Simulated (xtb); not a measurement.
C₂H₆Al₂Cl₄ as the methyl-bridged isomer Al₂(μ-CH₃)₂Cl₄ (the known dimer of CH₃AlCl₂ is bridged by chlorine instead), singlet, geometry from GFN2-xTB (such geometries of metal compounds can be far from the true shape).

The xtb input:
```
$ xtb mol.xyz --gfn 1 --json

# file mol.xyz
14

Al     1.28354974    -0.00405151    -0.04293520
Al    -1.28327650     0.00430630    -0.05042458
C      0.00687997     1.75758629    -0.39657645
H      0.87197614     2.30426671     0.01970951
H     -0.85705231     2.30989658     0.01466463
H      0.01070645     1.96950739    -1.47152813
Cl     1.90567531    -0.01135752     1.88696771
Cl     2.56716234    -0.00392659    -1.61095405
C     -0.00453054    -1.75539543    -0.40619720
H     -0.87203976    -2.30432603     0.00202799
H      0.85698869    -2.30995590     0.00707288
H     -0.00206167    -1.96144605    -1.48229355
Cl    -1.91668763     0.00108843     1.87581498
Cl    -2.55768920     0.01276038    -1.62590713
```

**Question.** What does this run give for the dipole moment, Mulliken partial charges in atom order, total energy, HOMO-LUMO gap?

**Answer.** 
| Item | Result |
|---|---|
| dipole moment | 1.14 D |
| Mulliken partial charges in atom order | Al1 0.37, Al2 0.37, C3 -0.26, H4 0.07, H5 0.07, H6 0.06, Cl7 -0.16, Cl8 -0.16, C9 -0.26, H10 0.07, H11 0.07, H12 0.06, Cl13 -0.16, Cl14 -0.16 |
| total energy | -27.3253 Eh |
| HOMO-LUMO gap | 4.35 eV |
